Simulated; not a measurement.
Species: Ga22P22H42 nanodot, charge 0, multiplicity 1, gas phase. Level: PBE-D3(BJ)/def2-SVP. The geometry has C3v symmetry (within 0.05 Å) and had no frequency check at the DFT level, so a distortion to lower symmetry isn't ruled out. 1 Ha = 27.2114 eV.

```
state (all at the geometry of the parent)  total energy (Ha)
-----------------------------------------  -----------------
parent, N electrons                             -49865.83197
N − 1 electrons                                 -49865.58542
N + 1 electrons                                 -49865.87971
```

The Kohn–Sham HOMO–LUMO gap of the parent is 2.92 eV, and the atom farthest from the centroid lies 7.3 Å from it.

**Question.** Work out the vertical ionisation energy, the vertical electron affinity and the fundamental gap. Read what the fundamental gap exceeds the Kohn–Sham gap by as a charging energy e²/C, and give C and the radius of a conducting sphere of that capacitance.

**Answer.** IE = E(N − 1) − E(N) = 0.24655 Ha = 6.71 eV. EA = E(N) − E(N + 1) = 0.04774 Ha = 1.30 eV. Both are measured against an electron at rest far away. Fundamental gap IE − EA = 5.41 eV. The basis has no diffuse functions, which puts the anion too high, so the affinity is too small and the gap too large. Charging energy U = 5.41 − 2.92 = 2.49 eV. C = e²/U = 0.1602 aF·eV / 2.49 eV = 0.064 aF. A sphere has C = 4πε₀R, so R = 14.40 eV·Å / U = 5.8 Å, against 7.3 Å to the farthest nucleus. The reading is a model: it holds as far as a semilocal functional adds the electron as a classical charge, and a dielectric around the species lowers U.
